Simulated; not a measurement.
Charge is removed step by step from the 3d up level of Pa71+, starting from [Ar] 3d(up 2, down 0). Calculated with a radial shooting solver on a logarithmic mesh with Libxc functionals: scalar-relativistic Kohn-Sham, PBE, spin-polarised, spherical densities, point nucleus.

removed (e)  E - E(0) (eV)  eigenvalue (eV)  E minus straight line (eV)
0                    0.000          -8590.9                       0.000
0.125               1074.7          -8612.9                      -9.656
0.25                2152.1          -8635.0                     -16.554
0.375               3232.2          -8657.0                     -20.695
0.5                 4315.2          -8679.1                     -22.077
0.625               5400.9          -8701.2                     -20.699
0.75                6489.3          -8723.3                     -16.560
0.875               7580.5          -8745.4                      -9.661
1                   8674.5          -8767.5                       0.000

Removing the whole electron costs 8674.5 eV by Delta-SCF, against 8590.9 eV from minus the eigenvalue at the starting occupation. Slater's transition state (half an electron removed) gives 8679.1 eV. Integrating minus the eigenvalue over the occupation (Janak's theorem) gives 8679.1 eV. In this scalar-relativistic scheme the density is built from large components alone, so the theorem holds only approximately. The mean slope of the eigenvalue, de/dn, is 177 eV per electron. Ionisation energy of Pa71+ in the NIST Atomic Spectra Database: 8780 eV (theoretical).

Beside tabulated values, note that scalar-relativistic runs lack spin-orbit coupling.

Cost: 9 timed runs behind this needed 0.11 to 0.13 s of wall time each (median 0.12 s), on one thread (processor not recorded).
